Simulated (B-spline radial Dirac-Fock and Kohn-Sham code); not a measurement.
Cm⁺: photoemission with 80 eV photons

System: curium as Cm⁺, 1s2 2s2 2p6 3s2 3p6 3d10 4s2 4p6 4d10 4f14 5s2 5p6 5d10 5f7 6s2 6p6 7s2.

Method: independent-particle photoionisation in a Dirac-Hartree-Slater potential with a Latter tail, all multipoles, thresholds from Dirac-Fock ΔSCF. Computed with a radial atomic solver. The asymmetry parameter β is from the dipole term alone. Kinetic energies are from the vacuum level. Open shells are spread statistically over j, without multiplet splitting.

The last column is dσ/dΩ = σ/(4π) · [1 + β P₂(cos θ)] at θ = 0° from the polarisation vector of linearly polarised light.

| subshell | electrons | binding (eV) | kinetic (eV) | σ (kb) | β | dσ/dΩ (kb/sr) |
| --- | --- | --- | --- | --- | --- | --- |
| O6 (5f5/2) | 3 | 19.18 | 60.82 | 5920 | 0.39 | 653 |
| O7 (5f7/2) | 4 | 17.79 | 62.21 | 7680 | 0.39 | 852 |
| P1 (6s) | 2 | 72.60 | 7.40 | 182 | -0.54 | 6.58 |
| P2 (6p1/2) | 2 | 47.94 | 32.06 | 837 | 1.83 | 189 |
| P3 (6p3/2) | 4 | 35.44 | 44.56 | 514 | 1.05 | 83.8 |
| Q1 (7s) | 2 | 11.91 | 68.09 | 17.5 | -0.50 | 0.698 |

Branching ratios of the spin-orbit partners (statistical value in brackets): 5f 1.30 (1.33), 6p 0.61 (2.00).

At such low photon energies correlation between channels can change these cross sections by tens of per cent.
